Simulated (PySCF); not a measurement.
The numbers below are computed, except where a source is named.
CH6BFGeNO3

CH6BFGeNO3 is a small molecule (built as: Ge site whose three back bonds go to CH3, F, OB(OH)2; end group NH), neutral, doublet. The structure, one conformer, was relaxed in the gas phase by PBE0-D3(BJ)/def2-SVP. No frequency run checks that it is a minimum.

SMILES: [CH3][Ge]([NH])([F])[O]B(O)O

```xyz
14

Ge   -1.092   -0.122    0.268
C    -0.816    1.768    0.437
F    -1.140   -0.856    1.850
O     0.187   -0.982   -0.610
B     1.532   -0.803   -0.457
O     2.415   -1.585   -1.141
O     2.001    0.170    0.379
N    -2.628   -0.576   -0.658
H     0.177    1.933    0.873
H    -1.590    2.206    1.083
H    -0.867    2.233   -0.557
H     1.956   -2.232   -1.685
H     2.963    0.182    0.406
H    -3.104   -1.352   -0.173
```
(Å; atoms numbered from 1)

EPR values by unrestricted B3LYP, IGLO-III on B C F N O, def2-TZVP-core on Ge, pcH-1 on H (-core: s and p functions uncontracted, three tight s functions added).

Question: Predict g and the largest hyperfine couplings. Where does the spin sit?

Answer: g = 1.9998, 2.0028, 2.0086. The spin sits on N8 (104 %, bonded to 1 Ge + 1 H) by Mulliken populations.
```
atom  isotope  isotropic (MHz)  dipolar, principal values (MHz)
  N8      14N             27.4               -42.8, -41.5, 84.3
 H14       1H            -58.6                -52.1, -8.5, 60.6
  O4      17O            -19.3                   -4.9, 2.4, 2.6
  F3      19F            -13.6                 -9.2, -2.4, 11.6
 Ge1     73Ge             17.5                  -1.3, -0.2, 1.5
  H9       1H              3.7                  -1.4, -1.0, 2.4
```

Question: How do the isotropic couplings move with BHandHLYP?

Answer: N8 27.4 to 36.8 MHz, H14 -58.6 to -66.9 MHz, O4 -19.3 to -18.0 MHz, F3 -13.6 to -14.2 MHz.

Hyperfine couplings lack scalar relativity, which matters from Cu on.

Of two timed runs behind this (inputs of 14 atoms), the shorter needed 2.1 min of wall time and the longer 2.2 min, on one thread of AMD EPYC 9R45. The hosts were shared with other jobs, which can slow a run.
